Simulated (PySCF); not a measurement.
Isomers of C8H5F3. Level of theory: PBE0-D3(BJ)/def2-SVP geometry optimisation, gas phase (PySCF 2.14.0). One conformer each; no zero-point energy, no entropy. No frequencies were run at this level. Point groups hold within 0.08 Å.

Task: Rank from lowest to highest electronic energy at this level (kJ/mol).
A. `[F:1][C:2]([F:3])=[C:4]([F:5])[c:6]1[cH:7][cH:8][cH:9][cH:10][cH:11]1` with C2–C4–C6–C7 179°
B. `[CH2:1]=[CH:2][CH2:3][C:4]#[C:5][C:6]#[C:7][C:8]([F:9])([F:10])[F:11]` with C1–C2–C3–C4 -124°
C. `[CH2:1]=[C:2]1[CH:3]=[CH:4][C:5]([C:6]([F:7])=[C:8]([F:9])[F:10])=[CH:11]1` with C4–C5–C6–F7 180°

Result: A (0.0), C (141.1), B (322.4).

As drawn, the lowest has an aromatic ring, which the highest lacks; the highest has a C≡C bond, which the lowest lacks.

| SMILES | E (Eh) | E rel (kJ/mol) | dipole (D) | point group | A, B, C (MHz) |
| --- | --- | --- | --- | --- | --- |
| FC(F)=C(F)c1ccccc1 | -606.27125 | 0.0 | 1.60 | Cs | 2452, 704.5, 547.3 |
| C=C1C=CC(C(F)=C(F)F)=C1 | -606.21751 | 141.1 | 2.02 | Cs | 2711, 631.9, 512.5 |
| C=CCC#CC#CC(F)(F)F | -606.14845 | 322.4 | 4.20 | C1 | 3689, 281.6, 276.6 |

Time and hardware: 3 timed runs behind this (PBE0-D3(BJ)/def2-SVP geometry optimisation; inputs of 16 atoms) took 2.3 to 9.8 min of wall time each, on one thread of Arm Neoverse N1 or Intel Xeon 6975P-C (where recorded). Some hosts were shared with other jobs.
